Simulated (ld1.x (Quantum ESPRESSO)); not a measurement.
**PBE TM dataset for gadolinium, fully relativistic all-electron reference.**

Input for ld1.x (Quantum ESPRESSO) 7.5:

```
&input
   title='Gd', zed=64., rel=2, dft='PBE', iswitch=3,
   config='[Xe] 4f7 5d1 6s1.75 6p0.25', rel_dist='average',
   nld=7, rlderiv=4.55, eminld=-3.0, emaxld=5.0, deld=0.02
 /
 &inputp
   pseudotype=2, tm=.true., lloc=0,
   nlcc=.false.,
   file_pseudopw='Gd.UPF', file_wfcaegen='ae.wfc', file_wfcncgen='nc.wfc', file_beta='beta', file_chi='chi'
 /
4
6P  2  1   0.25   0.00  4.20  4.20  0.0
5D  3  2   1.00   0.00  3.15  3.15  0.0
4F  4  3   7.00   0.00  0.85  0.85  0.0
6S  1  0   1.75   0.00  3.20  3.20  0.0
 &test
   configts(1)='4f7 5d1 6s1.75 6p0.25'
 /
```

Command:

```bash
ld1.x < Gd.in > Gd.out
```

The program printed (shortened: banner, matrices, multipoles, cross overlaps and the repeated all-electron block are left out):

```
[... start of the log left out ...]

      Wfc   6P  rcut= 4.225  Using Troullier-Martins method

      Wfc   6P  rcut= 4.225  Using Troullier-Martins method

      Wfc   5D  rcut= 3.130  Using Troullier-Martins method

      Wfc   5D  rcut= 3.130  Using Troullier-Martins method

      Wfc   4F  rcut= 0.853  Using Troullier-Martins method

      Wfc   4F  rcut= 0.853  Using Troullier-Martins method

     ------------------- End of pseudopotential generation -------------------

 classical turning point too close to mesh           4           3           3
 classical turning point too close to mesh           4           3          -4
 classical turning point too close to mesh           5           2           2
 classical turning point too close to mesh           5           2          -3
 state nlj           4           3   3.5000000000000000       not converged
 state nlj           5           2   1.5000000000000000       not converged
 state nlj           5           2   2.5000000000000000       not converged
 state nlj           6           1  0.50000000000000000       not converged
 state nlj           6           1   1.5000000000000000       not converged
     Computing logarithmic derivative in   4.52622

       Warning: n=4, l=3 expected 0 nodes, found 1
       Setting wfc to zero for this iteration
       (This warning will only be printed once per wavefunction)

 %%%%%%%%%%%%%%%%%%%%%%%%%%%%%%%%%%%%%%%%%%%%%%%%%%%%%%%%%%%%%%%%%%%%%%%%%%%%%%
     Error in routine run_pseudo (1):
     Errors in PS-KS equation
 %%%%%%%%%%%%%%%%%%%%%%%%%%%%%%%%%%%%%%%%%%%%%%%%%%%%%%%%%%%%%%%%%%%%%%%%%%%%%%

     stopping ...
```

The run stopped because the pseudo-atom solver did not find the valence states with the expected number of nodes, which is the usual sign of a ghost state.

The run took about 1 s on one core of a shared server CPU.
